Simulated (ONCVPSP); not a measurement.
**Logarithmic derivatives: scandium, ONCV**

```json
{
 "Element": "Sc",
 "Generator": "ONCVPSP 4.0.1",
 "Type": "optimised norm-conserving Vanderbilt (ONCV)",
 "Functional": "LDA (Perdew-Zunger)",
 "Relativity": "scalar-relativistic",
 "Frozen core": "[Ar]",
 "Valence charge": "3",
 "Reference configuration": "3d1 4s2",
 "Partial waves": "4s: rc 2.50 bohr, ncon 3, nbas 7, qcut 2.3 1/bohr, 2 projectors, debl 2.4 Ha; p scattering state at 0.26 Ha: rc 2.40 bohr, ncon 4, nbas 8, qcut 3.8 1/bohr, 3 projectors, debl 3 Ha; 3d: rc 2.00 bohr, ncon 4, nbas 8, qcut 8.7 1/bohr, 2 projectors, debl 0.7 Ha",
 "Local potential": "polynomial inside 1.30 bohr (lpopt 5, dvloc0 0 Ha)",
 "Core correction": "polynomial model core, fcfact 0.45"
}
```

The phase is arctan(r·R′/R) of the radial function R(r), unwrapped; energies in Ha, scanned from -2 to 5 Ha. A pole is an energy at which the radial function vanishes at the test radius. The pseudo phase is shifted by a multiple of π to meet the all-electron one at the reference energy, and phase errors are pseudo minus all-electron; the curves can meet again beyond the range given. Levels narrower than the energy grid can be missing from the lists of poles.

| channel | radius (bohr) | reference energy (Ha) | poles, all-electron | poles, pseudo | unbroken range about the reference energy with phases within 0.05 rad | phase error 1 Ha above the reference energy (rad) |
| --- | --- | --- | --- | --- | --- | --- |
| s | 2.53 | -0.16 | 1.50 | -0.31, 1.50, 4.48 | -0.3 to 3.0 | -0.001 |
| p | 2.43 | 0.26 | -1.16, 2.24 | 0.07, 2.26 | above 0.2 | +0.014 |
| d | 2.03 | -0.13 | 0.33, 4.38 | 0.33, 4.47 | the whole range | +0.000 |

Note: ghosts flagged at negative energy: s at -8.6 eV (a further GHOST(-) flag falls on a real empty level of the atom); GHOST(+) flagged for p at 1.98 eV, p at 527.4 eV. A true bound ghost makes a file unfit for plane-wave use.

Phases in the p channel:

```
E (Ha)  all-electron  pseudo
 -1.98         1.241   1.308
 -1.62         1.100   1.274
 -1.26        -1.189   1.226
 -0.90        -1.811   1.150
 -0.54        -1.987   1.016
 -0.18        -2.262   0.716
  0.18        -2.970  -2.948
  0.54        -3.947  -3.920
  0.90        -4.352  -4.329
  1.26        -4.519  -4.506
  1.62        -4.612  -4.604
  1.98        -4.675  -4.670
  2.34        -4.726  -4.723
  2.70        -4.774  -4.773
  3.06        -4.829  -4.829
  3.42        -4.906  -4.906
  3.78        -5.049  -5.046
  4.14        -5.467  -5.448
  4.50        -6.819  -6.779
  4.86        -7.443  -7.433
```

Timing: the ONCVPSP run behind this took 3.7 s on one thread (processor not recorded).
